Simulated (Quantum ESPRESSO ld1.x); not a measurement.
Results of a calculation; reference values are marked as such.
Question: The mean radii <r> (bohr) of the occupied orbitals of an atom or ion are listed with their occupations. Level of theory: scalar-relativistic Kohn-Sham, LDA (Slater exchange, VWN5 correlation), spin-polarised, spherical densities, point nucleus (ld1.x of Quantum ESPRESSO 7.5).

orbital  occ.      <r>
1s up       1  0.01298
1s down     1  0.01298
2s up       1  0.05365
2s down     1  0.05367
2p up       3  0.05015
2p down     2  0.05018

Name the element and its charge. Open shells, if any, are filled with parallel spins first.

Answer: Z = 95, americium, charge +86: Am86+ in [He] 2s2 2p5. The 1s radius gives Z: for a bare nucleus <r> = (2 gamma + 1)/(2Z) with gamma = sqrt(1 - (Z/c)^2), 0.01285 bohr for Z = 95, and screening makes it slightly larger (0.01298 here). The occupations add up to 9, and the charge is Z minus that.

Timing: the run behind this took 0.67 s on one thread (processor not recorded).
